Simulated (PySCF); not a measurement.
PySCF job for CH5FN2Si2, SMILES F[Si@@H]1C=N[SiH2]N1, PBE/def2-TZVP. The structure is a stationary point at PBE-D3(BJ)/def2-SVP. The structure was generated by enumeration; whether it is a known compound was not checked.

```python
import numpy as np
from pyscf import gto, scf, dft, lo
from pyscf.data import radii
from pyscf.prop.polarizability import rks as pol

mol = gto.M(
    atom='''
    F    -2.03905682    1.21926180   -0.31414601
    Si   -1.02961999   -0.04644474   -0.61004337
    C    -0.56115065   -0.94039151    1.02580718
    N     0.67318646   -0.89679675    1.39704347
    Si    1.73566922   -0.01957564    0.25623904
    N     0.58835508    0.43811413   -1.00094358
    H    -1.72644213   -0.83067517   -1.68079190
    H    -1.29891470   -1.46775074    1.67886415
    H     2.37260349    1.13876652    0.96868459
    H     2.81245924   -0.94110659   -0.24030796
    H     0.84322915    0.90482269   -1.87341650
    ''',
    basis='def2-TZVP',
    charge=0,
    spin=0,
    max_memory=1600,
    verbose=4,
)
mf = dft.RKS(mol, xc='pbe').density_fit(auxbasis='def2-universal-jkfit')
mf.grids.level = 3
mf.conv_tol = 1e-10
mf.max_cycle = 100
mf.kernel()
mf.analyze()

# [left out here: the lines that compute and print the populations, bond orders and multipoles]
```

It prints:

```
PySCF version 2.14.0

[INPUT] verbose = 4
[INPUT] num. atoms = 11
[INPUT] num. electrons = 62
[INPUT] charge = 0
[INPUT] spin (= nelec alpha-beta = 2S) = 0
[INPUT] symmetry False subgroup None
[INPUT] Mole.unit = angstrom
[INPUT] Symbol           X                Y                Z      unit          X                Y                Z       unit  Magmom
[INPUT]  1 F     -2.039056820000   1.219261800000  -0.314146010000 AA   -3.853258942227   2.304070876144  -0.593649922025 Bohr   0.0
[INPUT]  2 Si    -1.029619990000  -0.046444740000  -0.610043370000 AA   -1.945699793477  -0.087767838527  -1.152814893407 Bohr   0.0
[INPUT]  3 C     -0.561150650000  -0.940391510000   1.025807180000 AA   -1.060421043122  -1.777082403766   1.938494626812 Bohr   0.0
[INPUT]  4 N      0.673186460000  -0.896796750000   1.397043470000 AA    1.272138040165  -1.694700246900   2.640029542412 Bohr   0.0
[INPUT]  5 Si     1.735669220000  -0.019575640000   0.256239040000 AA    3.279939468637  -0.036992598313   0.484221608021 Bohr   0.0
[INPUT]  6 N      0.588355080000   0.438114130000  -1.000943580000 AA    1.111829965197   0.827915717002  -1.891509232342 Bohr   0.0
[INPUT]  7 H     -1.726442130000  -0.830675170000  -1.680791900000 AA   -3.262502795611  -1.569748569777  -3.176236363387 Bohr   0.0
[INPUT]  8 H     -1.298914700000  -1.467750740000   1.678864150000 AA   -2.454593042172  -2.773646917728   3.172593443851 Bohr   0.0
[INPUT]  9 H      2.372603490000   1.138766520000   0.968684590000 AA    4.483570798287   2.151956842624   1.830548576187 Bohr   0.0
[INPUT] 10 H      2.812459240000  -0.941106590000  -0.240307960000 AA    5.314777700102  -1.778433709123  -0.454116229953 Bohr   0.0
[INPUT] 11 H      0.843229150000   0.904822690000  -1.873416500000 AA    1.593472153750   1.709867075392  -3.540244102241 Bohr   0.0

nuclear repulsion = 366.312028632886
number of shells = 90
number of NR pGTOs = 350
number of NR cGTOs = 228
basis = def2-TZVP
ecp = {}


******** <class 'pyscf.df.df_jk.DFRKS'> ********
method = DFRKS
initial guess = minao
damping factor = 0
level_shift factor = 0
DIIS = <class 'pyscf.scf.diis.CDIIS'>
diis_start_cycle = 1
diis_space = 8
diis_damp = 0
SCF conv_tol = 1e-10
SCF conv_tol_grad = None
SCF max_cycles = 100
direct_scf = False
XC library pyscf.dft.libxc version 7.1.2
    S. Lehtola, C. Steigemann, M. J. T. Oliveira, and M. A. L. Marques,  SoftwareX 7, 1–5 (2018)
XC functionals = pbe
    J. P. Perdew, K. Burke, and M. Ernzerhof,  Phys. Rev. Lett. 77, 3865 (1996)
    J. P. Perdew, K. Burke, and M. Ernzerhof,  Phys. Rev. Lett. 78, 1396 (1997)
    J. P. Perdew, K. Burke, and M. Ernzerhof,  Phys. Rev. Lett. 77, 3865 (1996)
    J. P. Perdew, K. Burke, and M. Ernzerhof,  Phys. Rev. Lett. 78, 1396 (1997)
radial grids:
    Treutler-Ahlrichs [JCP 102, 346 (1995); DOI:10.1063/1.469408] (M4) radial grids

becke partition: Becke, JCP 88, 2547 (1988); DOI:10.1063/1.454033
pruning grids: <function nwchem_prune>
grids dens level: 3
symmetrized grids: False
atomic radii adjust function: <function treutler_atomic_radii_adjust>
small_rho_cutoff = 0
Set gradient conv threshold to 1e-05
Initial guess from minao.
tot grids = 143584
init E= -829.490409138128
  HOMO = -0.273389504224825  LUMO = -0.140402629583299  gap/eV = 3.61876
cycle= 1 E= -828.981321686452  delta_E= 0.509  |g|= 0.841  |ddm|= 2.77
  HOMO = -0.123862974538543  LUMO = -0.0430319838885515  gap/eV = 2.19952
cycle= 2 E= -828.442814602258  delta_E= 0.539  |g|= 1.86  |ddm|= 1.95
  HOMO = -0.210598629306014  LUMO = -0.0903737632607928  gap/eV = 3.27149
cycle= 3 E= -829.094634703841  delta_E= -0.652  |g|= 0.277  |ddm|= 1.51
  HOMO = -0.20685562649478  LUMO = -0.0983593277968708  gap/eV = 2.95233
cycle= 4 E= -829.107314276004  delta_E= -0.0127  |g|= 0.156  |ddm|= 0.223
  HOMO = -0.214543320106534  LUMO = -0.101279420054531  gap/eV = 3.08207
cycle= 5 E= -829.112553420825  delta_E= -0.00524  |g|= 0.0458  |ddm|= 0.112
  HOMO = -0.210200565079249  LUMO = -0.0973436712142686  gap/eV = 3.07099
cycle= 6 E= -829.11295277313  delta_E= -0.000399  |g|= 0.0135  |ddm|= 0.0443
  HOMO = -0.211317298273796  LUMO = -0.0984698648533069  gap/eV = 3.07074
cycle= 7 E= -829.112999511129  delta_E= -4.67e-05  |g|= 0.00315  |ddm|= 0.0138
  HOMO = -0.211285339094585  LUMO = -0.0984765336806319  gap/eV = 3.06968
cycle= 8 E= -829.113001215026  delta_E= -1.7e-06  |g|= 0.0013  |ddm|= 0.00272
  HOMO = -0.211202703120315  LUMO = -0.0983761965171439  gap/eV = 3.07017
cycle= 9 E= -829.113001597585  delta_E= -3.83e-07  |g|= 0.000315  |ddm|= 0.00105
  HOMO = -0.211225431833258  LUMO = -0.0984008694988177  gap/eV = 3.07011
cycle= 10 E= -829.113001622074  delta_E= -2.45e-08  |g|= 7.05e-05  |ddm|= 0.000339
  HOMO = -0.211224915832173  LUMO = -0.0983992643185445  gap/eV = 3.07014
cycle= 11 E= -829.113001623236  delta_E= -1.16e-09  |g|= 3.01e-05  |ddm|= 7.43e-05
  HOMO = -0.211224959897895  LUMO = -0.0983994729642887  gap/eV = 3.07014
cycle= 12 E= -829.11300162343  delta_E= -1.95e-10  |g|= 3.38e-06  |ddm|= 2.55e-05
[...]
pop of  1 Si 4dyz         0.00247
pop of  1 Si 4dz^2        0.00202
pop of  1 Si 4dxz         0.00257
pop of  1 Si 4dx2-y2      0.00182
pop of  1 Si 4f-3         0.00093
pop of  1 Si 4f-2         0.00101
pop of  1 Si 4f-1         0.00048
pop of  1 Si 4f+0         0.00049
pop of  1 Si 4f+1         0.00042
pop of  1 Si 4f+2         0.00046
pop of  1 Si 4f+3         0.00091
pop of  2 C 1s            1.99986
pop of  2 C 2s            1.09840
pop of  2 C 3s            0.00430
pop of  2 C 4s            0.00163
pop of  2 C 5s            0.00022
pop of  2 C 2px           1.00434
pop of  2 C 2py           0.94590
pop of  2 C 2pz           1.09326
pop of  2 C 3px           0.00580
pop of  2 C 3py           0.00235
pop of  2 C 3pz           0.00418
pop of  2 C 4px           0.00247
pop of  2 C 4py           0.00053
pop of  2 C 4pz           0.00100
pop of  2 C 3dxy          0.00242
pop of  2 C 3dyz          0.00153
pop of  2 C 3dz^2         0.00195
pop of  2 C 3dxz          0.00284
pop of  2 C 3dx2-y2       0.00201
pop of  2 C 4dxy          0.00023
pop of  2 C 4dyz          0.00043
pop of  2 C 4dz^2         0.00042
pop of  2 C 4dxz          0.00053
pop of  2 C 4dx2-y2       0.00021
pop of  2 C 4f-3          0.00031
pop of  2 C 4f-2          0.00056
pop of  2 C 4f-1          0.00035
pop of  2 C 4f+0          0.00025
pop of  2 C 4f+1          0.00032
pop of  2 C 4f+2          0.00039
pop of  2 C 4f+3          0.00043
pop of  3 N 1s            1.99989
pop of  3 N 2s            1.46741
pop of  3 N 3s            0.00726
pop of  3 N 4s            0.00151
pop of  3 N 5s            0.00010
pop of  3 N 2px           1.23694
pop of  3 N 2py           1.19065
pop of  3 N 2pz           1.47193
pop of  3 N 3px           0.00370
pop of  3 N 3py           0.00377
pop of  3 N 3pz           0.00850
pop of  3 N 4px           0.00039
pop of  3 N 4py           0.00037
pop of  3 N 4pz           0.00064
pop of  3 N 3dxy          0.00125
pop of  3 N 3dyz          0.00342
pop of  3 N 3dz^2         0.00269
pop of  3 N 3dxz          0.00267
pop of  3 N 3dx2-y2       0.00206
pop of  3 N 4dxy          0.00022
pop of  3 N 4dyz          0.00043
pop of  3 N 4dz^2         0.00022
pop of  3 N 4dxz          0.00030
pop of  3 N 4dx2-y2       0.00019
pop of  3 N 4f-3          0.00016
pop of  3 N 4f-2          0.00014
pop of  3 N 4f-1          0.00005
pop of  3 N 4f+0          0.00016
pop of  3 N 4f+1          0.00016
pop of  3 N 4f+2          0.00021
pop of  3 N 4f+3          0.00037
pop of  4 Si 1s           1.99998
pop of  4 Si 2s           1.99957
pop of  4 Si 3s           1.03125
pop of  4 Si 4s           0.00526
pop of  4 Si 5s           0.00033
pop of  4 Si 2px          1.99979
pop of  4 Si 2py          1.99979
pop of  4 Si 2pz          1.99979
pop of  4 Si 3px          0.69805
pop of  4 Si 3py          0.78662
pop of  4 Si 3pz          0.60143
pop of  4 Si 4px          0.00858
pop of  4 Si 4py          0.01038
pop of  4 Si 4pz          0.01086
pop of  4 Si 5px          0.00079
pop of  4 Si 5py          0.00086
pop of  4 Si 5pz          0.00123
pop of  4 Si 6px          0.00013
pop of  4 Si 6py          0.00009
pop of  4 Si 6pz          0.00014
pop of  4 Si 3dxy         0.01293
pop of  4 Si 3dyz         0.01148
pop of  4 Si 3dz^2        0.01222
pop of  4 Si 3dxz         0.00871
pop of  4 Si 3dx2-y2      0.00668
pop of  4 Si 4dxy         0.00262
pop of  4 Si 4dyz         0.00193
pop of  4 Si 4dz^2        0.00125
pop of  4 Si 4dxz         0.00236
pop of  4 Si 4dx2-y2      0.00053
pop of  4 Si 4f-3         0.00068
pop of  4 Si 4f-2         0.00108
pop of  4 Si 4f-1         0.00024
pop of  4 Si 4f+0         0.00033
pop of  4 Si 4f+1         0.00044
pop of  4 Si 4f+2         0.00025
pop of  4 Si 4f+3         0.00048
pop of  5 N 1s            1.99990
pop of  5 N 2s            1.35846
pop of  5 N 3s            0.00147
pop of  5 N 4s            0.00233
pop of  5 N 5s            0.00020
pop of  5 N 2px           1.39958
pop of  5 N 2py           1.60663
pop of  5 N 2pz           1.37102
pop of  5 N 3px           0.00231
pop of  5 N 3py           0.01489
pop of  5 N 3pz           0.00439
pop of  5 N 4px           0.00158
pop of  5 N 4py           0.00045
pop of  5 N 4pz           0.00091
pop of  5 N 3dxy          0.00064
pop of  5 N 3dyz          0.00178
pop of  5 N 3dz^2         0.00079
pop of  5 N 3dxz          0.00055
pop of  5 N 3dx2-y2       0.00155
pop of  5 N 4dxy          0.00020
pop of  5 N 4dyz          0.00037
pop of  5 N 4dz^2         0.00023
pop of  5 N 4dxz          0.00020
pop of  5 N 4dx2-y2       0.00036
pop of  5 N 4f-3          0.00029
pop of  5 N 4f-2          0.00024
pop of  5 N 4f-1          0.00048
pop of  5 N 4f+0          0.00017
pop of  5 N 4f+1          0.00025
pop of  5 N 4f+2          0.00038
pop of  5 N 4f+3          0.00026
pop of  6 H 1s            1.09550
pop of  6 H 2s            0.00396
pop of  6 H 3s            0.00141
pop of  6 H 2px           0.00119
pop of  6 H 2py           0.00105
pop of  6 H 2pz           0.00237
pop of  7 H 1s            0.87519
pop of  7 H 2s            0.00478
pop of  7 H 3s            0.00292
pop of  7 H 2px           0.00030
pop of  7 H 2py           0.00027
pop of  7 H 2pz           0.00050
pop of  8 H 1s            1.08704
pop of  8 H 2s            0.00385
pop of  8 H 3s            0.00137
pop of  8 H 2px           0.00065
pop of  8 H 2py           0.00267
pop of  8 H 2pz           0.00106
pop of  9 H 1s            1.08679
pop of  9 H 2s            0.00370
pop of  9 H 3s            0.00127
pop of  9 H 2px           0.00196
pop of  9 H 2py           0.00165
pop of  9 H 2pz           0.00069
pop of  10 H 1s           0.73974
pop of  10 H 2s           0.00470
pop of  10 H 3s           0.00400
pop of  10 H 2px          0.00041
pop of  10 H 2py          0.00105
pop of  10 H 2pz          0.00068
 [note: PySCF takes these on meta-Lowdin orbitals]
 ** Mulliken atomic charges  **
charge of    0F =     -0.48813
charge of    1Si =      1.00005
charge of    2C =     -0.17940
charge of    3N =     -0.40779
charge of    4Si =      0.78089
charge of    5N =     -0.77289
charge of    6H =     -0.10549
charge of    7H =      0.11603
charge of    8H =     -0.09663
charge of    9H =     -0.09607
charge of   10H =      0.24943
Dipole moment(X, Y, Z, Debye):  0.62234, -0.22720, -1.83208
Mulliken charges [-0.2961  0.5176 -0.1375 -0.2215  0.3717 -0.4732 -0.0414  0.1136 -0.0262
 -0.0274  0.2203] spin [0. 0. 0. 0. 0. 0. 0. 0. 0. 0. 0.]
lowdin charges [-0.0092  0.0998 -0.3105  0.0076  0.1782 -0.1681 -0.0339  0.1229 -0.031
 -0.0313  0.1755] spin [0. 0. 0. 0. 0. 0. 0. 0. 0. 0. 0.]
meta_lowdin charges [-0.4881  1.0001 -0.1794 -0.4078  0.7809 -0.7729 -0.1055  0.116  -0.0966
 -0.0961  0.2494] spin [0. 0. 0. 0. 0. 0. 0. 0. 0. 0. 0.]
IAO charges [-0.5205  1.1668 -0.236  -0.477   0.9545 -0.9215 -0.1387  0.1434 -0.1267
 -0.1256  0.2812] spin [0. 0. 0. 0. 0. 0. 0. 0. 0. 0. 0.]
bond order F1-Si2: Mayer 1.128, Wiberg (Lowdin) 1.682
bond order Si2-C3: Mayer 0.939, Wiberg (Lowdin) 1.032
bond order Si2-N4: Mayer 0.071, Wiberg (Lowdin) 0.237
bond order C3-N4: Mayer 1.902, Wiberg (Lowdin) 2.332
bond order Si2-Si5: Mayer 0.078, Wiberg (Lowdin) 0.270
bond order C3-Si5: Mayer 0.089, Wiberg (Lowdin) 0.340
bond order N4-Si5: Mayer 1.070, Wiberg (Lowdin) 1.244
bond order Si2-N6: Mayer 1.177, Wiberg (Lowdin) 1.427
bond order Si5-N6: Mayer 1.078, Wiberg (Lowdin) 1.346
bond order Si2-H7: Mayer 0.909, Wiberg (Lowdin) 0.903
bond order C3-H8: Mayer 0.904, Wiberg (Lowdin) 0.877
bond order Si5-H9: Mayer 0.916, Wiberg (Lowdin) 0.927
bond order Si5-H10: Mayer 0.920, Wiberg (Lowdin) 0.927
bond order N6-H11: Mayer 0.895, Wiberg (Lowdin) 0.901
dipole / D [ 0.6223 -0.2272 -1.8321] traceless quadrupole (Buckingham) / D A [[-0.1989  7.7339 -5.4229]
 [ 7.7339 -1.6431 -1.0172]
 [-5.4229 -1.0172  1.842 ]]
ESP charges [-0.2598  0.5104  0.1732 -0.4597  0.5015 -0.6696 -0.0879  0.0534 -0.0538
 -0.0724  0.3648]
Isotropic polarizability 73.8923431219
Polarizability anisotropy 28.0207011713
 [note: both in bohr^3. PySCF forms this anisotropy from the diagonal elements alone, so it depends on the axes; with the off-diagonal elements (xy 4.52, xz 5.78, yz -4.47) the rotation-invariant anisotropy is larger]
```

Self-consistency was reached.
